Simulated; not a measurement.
The lawrencium ion Lr23+, configuration [Xe] 4f14 5d10 5f1 6s1 (the NIST ground configuration). Calculated with a radial shooting solver on a logarithmic mesh with Libxc functionals: Dirac Kohn-Sham, PBE, spin-unpolarised, spherical densities, point nucleus; open shells fill j = l - 1/2 first.

Normalised radial functions P(r) = r R(r) (large component), r in bohr:

r,6s1/2
0.001952,0.1849
0.002236,0.1935
0.002582,0.2014
0.002958,0.2073
0.003389,0.2110
0.003914,0.2119
0.004485,0.2090
0.005138,0.2018
0.005886,0.1892
0.006798,0.1692
0.007788,0.1431
0.008923,0.1094
0.01031,0.0651
0.01181,0.0156
0.01353,-0.0405
0.01562,-0.1046
0.0179,-0.1661
0.0205,-0.2237
0.02349,-0.2713
0.02713,-0.3025
0.03108,-0.3057
0.03561,-0.2765
0.04113,-0.2051
0.04712,-0.1001
0.05398,0.0338
0.06234,0.1889
0.07142,0.3219
0.08183,0.4104
0.09375,0.4240
0.1083,0.3338
0.124,0.1503
0.1421,-0.0991
0.1641,-0.3688
0.188,-0.5472
0.2154,-0.5765
0.2488,-0.4032
0.285,-0.0704
0.3266,0.3350
0.3741,0.6771
0.4321,0.8196
0.495,0.6628
0.5672,0.2399
0.655,-0.3663
0.7504,-0.9026
0.8597,-1.2390
0.9929,-1.2928
1.138,-1.0948
1.303,-0.7722
1.493,-0.4523
1.724,-0.2064
1.976,-0.0785
2.263,-0.0234
2.614,-0.0048
2.995,-0.0008

6s1/2: eigenvalue -522.81 eV, 5 radial nodes at r = 0.0123, 0.0523, 0.135, 0.292, 0.602 bohr, <r> = 0.946 bohr, 90 % of the charge inside 1.30 bohr.

Time and hardware: the run behind this took 0.28 s of wall time on one thread (processor not recorded).
